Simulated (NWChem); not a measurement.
```json
[
 {"": "A", "SMILES": "[NH2][Ga]([NH2])[F]", "formula": "GaN2H4F", "geometry optimised at": "PBE-D3(BJ)/def2-SVP"},
 {"": "B", "SMILES": "[SiH2](F)CC#N", "formula": "C2H4FNSi", "geometry optimised at": "PBE0/def2-SVP"},
 {"": "C", "SMILES": "[NH2][SnH]", "formula": "SnNH3, singlet", "geometry optimised at": "PBE0/def2-SVP"},
 {"": "D", "SMILES": "[SiH2](Cl)[O][Al]([OH])[OH]", "formula": "AlSiH4O3Cl", "geometry optimised at": "PBE0/def2-SVP"}
]
```

Problem. Rank by dipole moment, lowest first, as NWChem gives it at PBE/def2-SVP; def2 core potentials past Kr. Flexible species stand in one conformer each, which need not be the lowest.

Solution. C (1.42 D), D (2.07 D), A (2.64 D), B (4.01 D)
